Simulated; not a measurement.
The polonium ion Po31+, [Kr] 4d10 4f7. All-electron calculation, non-relativistic Kohn-Sham, r2SCAN, spin-polarised, spherical densities, point nucleus; meta-GGA in the generalised Kohn-Sham scheme. Program: a radial shooting solver on a logarithmic mesh with Libxc functionals. Every spin shell is full or empty, so the densities are truly spherical. Functionals are evaluated on that one density, not self-consistently. Rank these exchange functionals by their error against the exact value of the orbitals, and give that value: LDA, revPBE, RPBE, PW91, PW86, OPTX, WC, SOGGA, B86b, G96, EV93, APBE, SCAN, MS2, Tao-Mo.

Answer. Exact: -333.845 hartree. From best to worst, with 100 (|E| - |E exact|)/|E exact| (equal figures are ties): SCAN -0.05, APBE +0.10, PW91 -0.13, B86b -0.15, G96 +0.33, RPBE -0.34, revPBE -0.38, EV93 -0.46, PW86 -0.50, MS2 -0.78, WC -0.85, Tao-Mo -0.96, OPTX +1.73, SOGGA -2.06, LDA -4.25.

Cost: the calculation behind this took 0.17 s on one thread (processor not recorded).
